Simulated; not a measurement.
BaF2 (SMILES [F][Ba][F]) moved off its minimum; all values from the program, cores frozen in correlated methods, here F 1s and also Ba 5s and 5p, so that only the eight valence pairs are correlated; energies and forces depend on this choice. Elements past Kr take the def2 small-core potentials, without spin–orbit coupling.
(charge 0, multiplicity 1)
```xyz
3

Ba     0.28291     0.02099    -0.04085
F     -1.25586     1.35720    -1.05572
F     -0.33947    -1.48263     1.41074
```

Forces at MP2/def2-TZVPPD (eV/Å):

| atom | Fx | Fy | Fz |
|---|---|---|---|
| Ba1 | 0.450 | 0.745 | -0.738 |
| F2 | -0.111 | 0.113 | -0.088 |
| F3 | -0.339 | -0.858 | 0.826 |

### Question
Give the forces (eV/Å), the total energy and the dipole at CCSD(T)/def2-TZVPPD.

### Answer

| atom | Fx | Fy | Fz |
|---|---|---|---|
| Ba1 | 0.443 | 0.746 | -0.738 |
| F2 | -0.108 | 0.115 | -0.090 |
| F3 | -0.335 | -0.861 | 0.828 |
Energy -224.8004 hartree, dipole 7.15 D.
